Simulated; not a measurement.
Reaction (isomerisation): `CC[Si]SC` → `C=C(C)S[SiH3]`

Calculated with an electronic-structure code (gas phase, PBE0-D4/def2-TZVP geometries, no zero-point term in ΔE). CCSD(T)/CBS adds triple-zeta CCSD(T) − MP2 to the extrapolated MP2 energy (def2 sets, frozen cores). One conformer a species, not always the lowest.

`CC[Si]SC`:

Z-matrix (Å, degrees):
```
C
C 1 1.533
H 1 1.093 2 111.8
H 1 1.094 2 111.6 3 119.7
H 1 1.093 2 111.4 3 -120.5
Si 2 1.911 1 108.6 3 -64.9
H 2 1.093 1 110.7 3 60.7
H 2 1.095 1 109.3 3 178.3
S 6 2.119 2 102.7 1 88.1
C 9 1.815 6 112.3 2 4.5
H 10 1.090 9 107.0 6 -174.3
H 10 1.089 9 110.6 6 67.1
H 10 1.088 9 111.2 6 -55.2
```

`C=C(C)S[SiH3]`:

Z-matrix (Å, degrees):
```
C
C 1 1.492
H 1 1.093 2 110.5
H 1 1.092 2 111.0 3 120.9
H 1 1.094 2 110.7 3 -118.1
S 2 1.793 1 115.1 3 57.8
C 2 1.328 1 124.5 3 -120.6
Si 6 2.130 2 96.4 1 99.6
H 7 1.085 2 120.4 1 -0.7
H 7 1.083 2 121.8 1 179.1
H 8 1.486 6 110.2 2 -52.1
H 8 1.485 6 111.4 2 68.7
H 8 1.485 6 106.6 2 -171.6
```

```csv
level,ΔE (kJ/mol)
CCSD/def2-TZVPP,-20.2
CCSD(T)/def2-TZVPP,-19.7
```

Q: What does CCSD(T)/CBS give? (Best estimate.)

A: The calculation gave: -19.9 kJ/mol. The listed levels differ from it by -0.3, 0.2 kJ/mol.

Largest T1 diagnostic among the species: 0.014.

From PBE to PBE0 (25 % exact exchange), in def2-TZVPP and without D4, ΔE moves by −5.5 kJ/mol. In def2-TZVPP, CCSD(T) changes the Hartree–Fock value by +23.1 kJ/mol (the triples alone add +0.5 kJ/mol) and MP2 changes it by +16.2 kJ/mol.

CCSD(T)/CBS has its own doubt, a few kJ/mol and more with outer-core shells, so smaller differences from it don't rank the levels.

Wall-clock times of runs on species here (13 atoms): PBE0-D4/def2-TZVPP single point (2 runs), 3.3 to 4.5 s each; PBE0-D4/def2-TZVP relaxation (2 runs), 28 s to 1.7 min each; PBE0-D4/def2-TZVP vibrational analysis, 3.1 min; CCSD(T)/def2-TZVPP single point (2 runs), 3.3 to 4.2 min each. They ran on 4 threads of Arm Neoverse V1 or Arm Neoverse V2. The hosts were shared, and the program was a development build.
